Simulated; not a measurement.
Total energies of [Co(CNH)6]2+ (C₆H₆CoN₆²⁺) from the program at PBE0-D4/def2-TZVP, gas phase (1 Eh = 27.2114 eV = 2625.5 kJ/mol). The reference geometry is relaxed at r2SCAN-D4/def2-SVP.

```tsv
atom	x (Å)	y (Å)	z (Å)
Co1	0.001	0.000	0.001
C2	-0.112	-1.527	1.098
N3	-0.181	-2.468	1.775
H4	-0.241	-3.290	2.367
C5	0.115	1.528	-1.095
N6	0.187	2.470	-1.771
H7	0.249	3.292	-2.362
C8	-1.600	-0.497	-0.857
N9	-2.588	-0.804	-1.386
H10	-3.451	-1.072	-1.847
C11	1.603	0.497	0.859
N12	2.591	0.802	1.388
H13	3.453	1.070	1.850
C14	1.145	-1.142	-1.475
N15	1.751	-1.748	-2.263
H16	2.279	-2.276	-2.949
C17	-1.145	1.142	1.474
N18	-1.760	1.748	2.255
H19	-2.295	2.276	2.936
```

| state | geometry | energy (Eh) |
| --- | --- | --- |
| charge 2 doublet | reference | -1942.18010 |
| charge 3 singlet | reference | -1941.63663 |
| charge 1 singlet | reference | -1942.44565 |
| charge 1 singlet | relaxed at r2SCAN-D4/def2-SVP | -1942.51028 |
| charge 2 quartet | relaxed at r2SCAN-D4/def2-SVP | -1942.15330 |

Single mean-field runs in def2-TZVP are fitted with def2-universal-jkfit.

Other spin states of the ions weren't run at this level and may lie lower.

Work out the vertical ionisation energy to the singlet.

E(charge 3 singlet) − E(charge 2 doublet) = -1941.63663 − (-1942.18010) = 0.54347 Eh = 14.79 eV. For comparison, −ε of the highest occupied level of the spin that leaves is 13.78 eV at this level, 1.01 eV less.

Work out the vertical electron affinity, to the singlet.

E(charge 2 doublet) − E(charge 1 singlet) = -1942.18010 − (-1942.44565) = 0.26555 Eh = 7.23 eV.

Give the fundamental gap IE − EA, the Mulliken electronegativity (IE + EA)/2 and the hardness (IE − EA)/2.

From the values in Eh: IE − EA = 0.54347 − 0.26555 = 0.27792 Eh = 7.56 eV; (IE + EA)/2 = 11.01 eV; (IE − EA)/2 = 3.78 eV.

How much does the charge 1 singlet relax, and what is the adiabatic electron affinity?

Relaxation: -1942.44565 − (-1942.51028) = 0.06463 Eh = 1.76 eV. Adiabatic electron affinity: 0.33018 Eh = 8.98 eV, without zero-point energy. Bonds change on the way (1 lost, 0 formed), so the relaxed form is another species. 

Which of the charge 2 states is lowest, and how far above it are the others?

The doublet. quartet: -1942.15330 − (-1942.18010) = 0.02680 Eh = 70.4 kJ/mol.

 At PBE0-D4/def2-TZVP the lowest empty level of the doublet has α spin (-8.74 eV), and filling it gives a triplet, which wasn't run; the affinity to the singlet shown is then probably not the largest one.

Run times: 5 timed runs behind this (PBE0-D4/def2-TZVP single point; inputs of 19 atoms) took 2.3 to 4.6 s of wall time each (median 2.5 s), on one NVIDIA H100 GPU, with 2 threads of AMD EPYC 7R13. Launch command: `dft run in.yaml --threads 2 --pin off --events-out ev --progress --plain --max-ram 22528MiB --backend cuda --devices 0, --max-vram 18GiB`. The hosts and some GPUs were shared, and the program was a development build.
